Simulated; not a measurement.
Reactions of `[CH3][Sn][Br]`.

Gas-phase electronic energies from the program, PBE0-D4/def2-TZVP geometries. CCSD(T)/CBS adds triple-zeta CCSD(T) − MP2 to the extrapolated MP2 energy (def2 sets, frozen cores). This one scheme is used for every species. def2 core potentials past Kr. For Br, In, Sn outer-core shells are correlated without core-valence functions, which leaves a few kJ/mol of doubt a bond. Scalar relativity is left out up to krypton. Each species was taken in one conformer, which may not be the lowest.

Problem. Order these by ΔE at CCSD(T)/CBS, lowest first. (Best estimate.)
A. `[CH3][Sn][Br]` + `[CH3][InH2]` → `[CH3][Sn][CH3]` + `[Br][InH2]`
B. `[CH3][Sn][Br]` + `S[Si]Cl` → `[CH3][Sn][SH]` + `Cl[Si]Br`
C. `[CH3][Sn][Br]` + `COB(N)Br` → `C[O][Sn][CH3]` + `NB(Br)Br`
D. `[CH3][Sn][Br]` + `[NH2][Zn][OH]` → `[OH][Sn][Br]` + `[CH3][Zn][NH2]`
E. `[CH3][Sn][Br]` + `C[CH](F)[InH2]` → `[F][Sn][Br]` + `C[CH](C)[InH2]`

Solution. E (-175.5 kJ/mol), D (-38.7 kJ/mol), A (+11.2 kJ/mol), B (+23.7 kJ/mol), C (+134.2 kJ/mol).

Largest T1 diagnostic: 0.017, for `C[O][Sn][CH3]`.

Wall times of runs on species here: PBE0-D4/def2-TZVP vibrational analysis (15 runs), 4.3 s to 10 min each. They ran on 2 to 4 threads of various AMD EPYC, Arm Neoverse and Intel Xeon processors (where recorded), plus one NVIDIA H100 GPU for one of the runs. Some shared hosts and GPUs; development build.
